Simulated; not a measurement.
Reactions of CH4BIO2 (`OB(O)CI`).

Computed with an electronic-structure code on PBE0-D4/def2-TZVP structures; ΔE is electronic, products minus reactants. CBS: MP2 limit from def2 TZ/QZ plus the TZ coupled-cluster correction, frozen cores. This one scheme is used for every species, atoms too. Functionals use def2-TZVPP. No spin–orbit coupling; open shells (•) take unrestricted orbitals. Spin–orbit coupling would lower the free atoms: a little for B, C, O; strongly for I. def2 core potentials past Kr. For Ge, I outer-core shells are correlated without core-valence functions, so the limit isn't a true one: a few kJ/mol of doubt a bond, and 10 to 20 or more in all where bonds break to atoms. Scalar relativity is left out up to krypton. Each species was taken in one conformer, which may not be the lowest.

| reaction | PBE0-D4 (kcal/mol) | HF/CBS(def2) (kcal/mol) | CCSD/CBS(def2) (kcal/mol) |
| --- | --- | --- | --- |
| `OB(O)CI` + NH₃ → `NB(O)O` + `CI` | -21.3 | -25.6 | -21.6 |
| `OB(O)CI` + H₂ → `OBO` + `CI` | -5.7 | -11.8 | -6.6 |
| `OB(O)CI` + `c1ccsc1` → `OB(O)c1ccsc1` + `CI` | -6.5 | -6.2 | -5.8 |
| `OB(O)CI` + `CCO` → `CCOB(O)O` + `CI` | -29.9 | -35.6 | -31.1 |
| `OB(O)CI` + H₂O → `OCB(O)O` + HI | 8.0 | 5.2 | 10.0 |
| `OB(O)CI` + `[OH][GeH3]` → `OB(O)[O][GeH3]` + `CI` | -31.5 | -37.6 | -32.8 |
| `OB(O)CI` + H–F → `OB(O)CF` + HI | 14.5 | 9.1 | 16.6 |
| `OB(O)CI` → B• + C• + 4 H• + I• + 2 O• | 846.6 | 609.8 | 832.7 |
| `OB(O)CI` + SiH₄ → `OB([SiH3])CI` + H₂O | 31.5 | 41.4 | 33.4 |
| `OB(O)CI` + `O[Si](Cl)(Cl)Cl` → `OB(O)O[Si](Cl)(Cl)Cl` + `CI` | -29.6 | -35.4 | -30.5 |

(1) Give the CCSD(T)/CBS values in the same order. (Best estimate.)

Largest T1 diagnostic: 0.014, for B•.

## Answers

(1) Computed: -20.7, -5.4, -6.0, -30.5, 10.9, -32.1, 17.8, 847.5, 32.3, -29.8 kcal/mol.

Wall-clock times of runs on species here (2 to 13 atoms): PBE0-D4/def2-TZVPP single point (21 runs), 0.05 to 6 s each on 2 to 4 threads, plus one NVIDIA H100 GPU for 3 of the runs; PBE0-D4/def2-TZVP vibrational analysis (15 runs), 0.15 s to 2.7 min each on 2 to 4 threads. They ran on various AMD EPYC, Arm Neoverse and Intel Xeon processors (where recorded). Some hosts and some GPUs were shared, so the times are rough. The program was a development build.
